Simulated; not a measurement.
C2H9NSSi can be A, `CN(C)[SiH2]S`, or B, `CC(N)([SiH3])S`.

Calculated with an electronic-structure code (gas phase, PBE0-D4/def2-TZVP geometries, no zero-point term in ΔE). CBS: MP2 limit from def2 TZ/QZ plus the TZ coupled-cluster correction, frozen cores. DFT in def2-TZVPP. B3LYP here is the variant with VWN-RPA as its local correlation; programs differ in this. Each species was taken in one conformer, which may not be the lowest.

(1) Which isomer does CCSD(T)/CBS put lower? Give the gap. (Best estimate.)

(2) Give E(B) − E(A) in kcal/mol with PBE0-D4, B2PLYP, B3LYP-D4, B3LYP, ωB97M-V, r2SCAN-D4, HF/def2-TZVPP. (Estimate.)

Largest T1 diagnostic: 0.011.

Results:

(1) Computed: A, by 30.6 kcal/mol.

(2) The calculation gave: PBE0-D4 30.7, B2PLYP 32.4, B3LYP-D4 31.7, B3LYP 33.0, ωB97M-V 30.8, r2SCAN-D4 30.9, HF/def2-TZVPP 36.6. None reverses the order clearly.

From PBE to PBE0 (25 % exact exchange), in def2-TZVPP and without D4, E(B) − E(A) moves by +1.4 kcal/mol. The D4 term adds −1.3 kcal/mol with B3LYP and −0.6 kcal/mol with PBE0; it sums over pairs of atoms, weighted by their polarisabilities, and B3LYP, whose exchange is more repulsive, gets the larger term.

Wall times of runs on species here (14 atoms): PBE0-D4/def2-TZVPP single point (2 runs), 4 to 4.1 s each; CCSD(T)/def2-TZVPP single point (2 runs), 13 to 14 min each. They ran on 4 threads of Arm Neoverse V2. The hosts were shared, so the times are rough. The program was a development build.
